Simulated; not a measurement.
Reactions of AlH₆NOSSi (`[NH2][Al]([SH])[O][SiH3]`).

Computed with an electronic-structure code on PBE0-D4/def2-TZVP structures; ΔE is electronic, products minus reactants. CCSD(T)/CBS is the MP2 limit (def2-TZVPP, def2-QZVPP) plus CCSD(T) − MP2 in def2-TZVPP, frozen cores. This one scheme is used for every species. Functionals use def2-TZVPP. Open shells (•) are unrestricted, without spin–orbit coupling. Elements past krypton have def2 core potentials. For Cd, Ge outer-core shells are correlated without core-valence functions, which leaves a few kJ/mol of doubt a bond. Scalar relativity is left out up to krypton. One conformer a species, not always the lowest.

| reaction | B2PLYP (kJ/mol) | MP2/CBS(def2) (kJ/mol) | ωB97X-V (kJ/mol) | HF/CBS(def2) (kJ/mol) | CCSD(T)/CBS(def2) (kJ/mol) |
| --- | --- | --- | --- | --- | --- |
| `[NH2][Al]([SH])[O][SiH3]` + `[OH][Cd][O][SiH3]` → `[SiH3][O][Cd][O][SiH3]` + `[NH2][Al]([OH])[SH]` | 7 | 7 | 6 | 5 | 8 |
| `[NH2][Al]([SH])[O][SiH3]` + `[AlH2][SiH]([SiH3])Cl` → `[NH2][Al]([SH])[Cl]` + `[AlH2][SiH]([SiH3])O[SiH3]` | 0 | 1 | -2 | -3 | -1 |
| `[NH2][Al]([SH])[O][SiH3]` → `[NH2][Al][O][SiH3]`• + `[SH]`• | 396 | 428 | 416 | 301 | 417 |
| `[NH2][Al]([SH])[O][SiH3]` + H–F → `[F][Al]([SH])[O][SiH3]` + NH₃ | -97 | -90 | -94 | -105 | -91 |
| `[NH2][Al]([SH])[O][SiH3]` + `FB(S)[CH2][GeH3]` → `[SiH3][O][Al]([SH])[SH]` + `NB(F)[CH2][GeH3]` | -67 | -66 | -67 | -76 | -67 |
| `[NH2][Al]([SH])[O][SiH3]` → `[NH2][Al]([OH])[SH]` + `[SiH2]` | 347 | 369 | 358 | 354 | 348 |
| `[NH2][Al]([SH])[O][SiH3]` + `NC(O)(F)F` → `[NH2][Al]([OH])[SH]` + `NC(F)(F)O[SiH3]` | 29 | 26 | 27 | 38 | 28 |
| `[NH2][Al]([SH])[O][SiH3]` + `O[SiH2][SiH2]CF` → `[NH2][Al]([SH])[CH2]F` + `O[SiH2][SiH2]O[SiH3]` | 61 | 62 | 59 | 63 | 61 |
| `[NH2][Al]([SH])[O][SiH3]` + H₂S → `[NH2][Al]([SH])[SH]` + silanol | 53 | 47 | 50 | 64 | 49 |
| `[NH2][Al]([SH])[O][SiH3]` + `CCF` → `[NH2][Al]([F])[SH]` + `CCO[SiH3]` | -19 | -26 | -18 | -10 | -22 |

Largest T1 diagnostic: 0.016, for `[OH][Cd][O][SiH3]`.

Wall times of runs on species here (2 to 14 atoms): PBE0-D4/def2-TZVPP single point (27 runs), 0.15 to 7 s each on 2 to 4 threads, plus one NVIDIA H100 GPU for one of the runs; CCSD(T)/def2-TZVPP single point (27 runs), 0.25 s to 8.9 min each on 2 to 4 threads, plus one NVIDIA H100 GPU for 2 of the runs. They ran on various AMD EPYC, Arm Neoverse and Intel Xeon processors (where recorded). Some hosts and some GPUs were shared with other jobs. The program was a development build.
